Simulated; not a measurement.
Es2+, 97 electrons, occupied as [Rn] 5f10 6d1 (not the ground configuration). Calculated with a radial shooting solver on a logarithmic mesh with Libxc functionals: scalar-relativistic Kohn-Sham, PBE, spin-unpolarised, spherical densities, finite nucleus; Fermi nuclear charge, rms radius 5.85 fm (estimated from 0.836 A^(1/3) + 0.57 fm).

Normalised radial functions P(r) = r R(r), r in bohr:

```
   r/bohr * 6p (the largest magnitude, 0.932, reaches the edge; | marks zero)
 0.002377                             *
 0.002767                             *
 0.003247                             |*
  0.00378                             |*
   0.0044                             |*
 0.005164                             |*
 0.006011                             |*
 0.006998                             | *
 0.008147                             | *
 0.009561                             | *
  0.01113                             |  *
  0.01296                             |  *
  0.01521                             |   *
   0.0177                             |   *
  0.02061                             |    *
  0.02418                             |    *
  0.02815                             |    *
  0.03278                             |    *
  0.03816                             |   *
  0.04478                             | *
  0.05213                             *
  0.06068                           * |
  0.07121                         *   |
   0.0829                       *     |
  0.09651                      *      |
   0.1133                       *     |
   0.1319                         *   |
   0.1535                             *
   0.1787                             |    *
   0.2097                             |        *
   0.2441                             |         *
   0.2842                             |       *
   0.3335                             | *
   0.3883                        *    |
    0.452                 *           |
   0.5304               *             |
   0.6175                 *           |
   0.7189                        *    |
   0.8369                             |    *
   0.9821                             |               *
    1.143                             |                       *
    1.331                             |                          *
    1.562                             |                         *
    1.818                             |                      *
    2.117                             |                *
    2.484                             |           *
    2.892                             |      *
    3.367                             |   *
    3.919                             | *
    4.599                             |*
    5.354                             *
    6.233                             *
    7.315                             *
    8.516                             *
```

6p: eigenvalue -42.025 eV, 4 radial nodes at r = 0.0539, 0.153, 0.348, 0.772 bohr, <r> = 1.59 bohr, 90 % of the charge inside 2.30 bohr.

Run time: the run behind this took 0.24 s of wall time on one thread (processor not recorded).
